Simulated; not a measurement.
Si(F)2(H)(NCO) (CHF₂NOSi), SMILES F[SiH](F)N=C=O.

Geometry optimised at B3LYP-D3(BJ)/def2-SVP. One conformer was computed; it need not be the lowest.

Two levels are set side by side: PBE/def2-SVPD and CAM-B3LYP/def2-SVPD. Energy differences of separate SCF runs at the same geometry; the states with an electron removed or added have multiplicity 2 and 2. Differences are taken from unrounded values.

| quantity | CAM-B3LYP |
|---|---|
| vertical ionisation energy (eV) | 12.18 |
| vertical singlet–triplet gap (eV) | 6.74 |

Question: What does PBE give, and how far is it from CAM-B3LYP? (Estimate from the structure and the level; the computed values follow.)

Answer: 
| quantity | PBE | PBE minus CAM-B3LYP |
|---|---|---|
| vertical ionisation energy (eV) | 11.69 | -0.49 |
| vertical singlet–triplet gap (eV) | 6.50 | -0.24 |
